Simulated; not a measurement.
Isomers of Ti₄C₄ (singlet), found by a short tight-binding search and relaxed with PBE0-D4/def2-SVP.

Run but left out: GFN1-xTB (tight binding far off the other levels).

A: The restricted singlet is unstable towards broken spin symmetry in Hartree–Fock (as tested in another run); at PBE-D4/def2-TZVP, r2SCAN-D4/def2-TZVP, PBE0-D4/def2-TZVP this wasn't settled. B: This restricted singlet of an open-shell metal (gap down to 0.38 eV) wasn't tested against broken symmetry.

Other spin states were run for one of them alone.

For A, a triplet lies 0.38 eV below this singlet at PBE0-D4/def2-TZVP. The order below holds within this spin alone and isn't that of the ground states.

A:

```xyz
8

Ti    0.4219   -1.8011   -1.4416
Ti   -0.1319    0.6876   -1.1372
Ti    1.3521    0.0621    0.9924
Ti   -1.4780    0.1795    0.9218
C     1.1066    1.7133    0.1237
C    -0.1046    1.4982    0.7937
C    -0.0227   -1.1609    0.3405
C    -1.1434   -1.1786   -0.5932
```

B:

Cartesian coordinates in Å:
```
Ti 1.151 -2.510 0.273
Ti -0.730 -0.895 -0.929
Ti 1.561 -0.128 -0.623
Ti 0.027 -1.045 1.572
C -0.701 2.005 0.156
C -1.378 0.764 -0.164
C 0.038 0.675 0.585
C 0.033 1.133 -0.871
```

Q: Estimate their order by electronic energy at PBE0-D4/def2-TZVP, counted from the lowest.

A: A (0.00) < B (4.84), in eV.

Q: Do the other levels pick the same lowest one?

A: All that were run do. Energies above each level's lowest (eV):

```tsv
level	A	B
PBE-D4/def2-TZVP	0.00	4.39
r2SCAN-D4/def2-TZVP	0.00	4.86
PBE0-D4/def2-TZVP	0.00	4.84
```
Point groups (tolerance 0.1 Å): A not assigned, B not assigned. Lower isomers may exist.

Wall times with 8 atoms in the input: PBE-D4/def2-TZVP single point (2 runs), 12 to 16 s each; r2SCAN-D4/def2-TZVP single point (2 runs), 29 to 32 s each; PBE0-D4/def2-TZVP single point (2 runs), 33 to 36 s each. They ran on 4 threads of Arm Neoverse V1. Launch command: `dft run in.yaml --threads 4 --pin off --events-out ev --progress --plain --max-ram 6963MiB`. Each time covers all that its run computed. The hosts were shared, so the times are rough. The program was a development build.
